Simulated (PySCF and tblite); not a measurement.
The numbers below are computed, except where a source is named.
System: C₁₀H₁₂, numbered as in [CH2:1]=[C:2]([CH3:3])[C:4]1=[CH:5][CH:6]=[CH:7][CH:8]=[CH:9][CH2:10]1.

Motion: shift of H on C10 from C10 to C6. GFN2-xTB gives an electronic barrier of 30.2 kcal/mol and a reaction energy of 1.6 kcal/mol.

Tunnelling of the moving H, left out here, will speed the real process. DFT energies on a tight-binding saddle of a bond shift can be off by several kcal/mol.

PBE0/pcSseg-1 + D3(BJ) on GFN2-xTB geometries gives 37.0 kcal/mol and k(298 K) = 5.1×10⁻¹³ s⁻¹.

(1) What does OPBE/pcSseg-1 + D3(BJ) give on GFN2-xTB geometries?

Programs: tblite and PySCF.

Answers

(1) A barrier of 31.0 kcal/mol, 6.0 below the first DFT barrier (from unrounded values), a reaction energy of 2.1 kcal/mol and, with GFN2-xTB thermal terms, ΔG‡(298 K) = 28.2 kcal/mol and k = 1.3×10⁻⁸ s⁻¹ (1 equivalent path).

Timing: the run behind this (22 atoms in its input) needed 4.9 min (wall time) on one thread of Arm Neoverse V2, with a peak memory of 1.1 GiB. The host was shared with other jobs, which can slow a run.
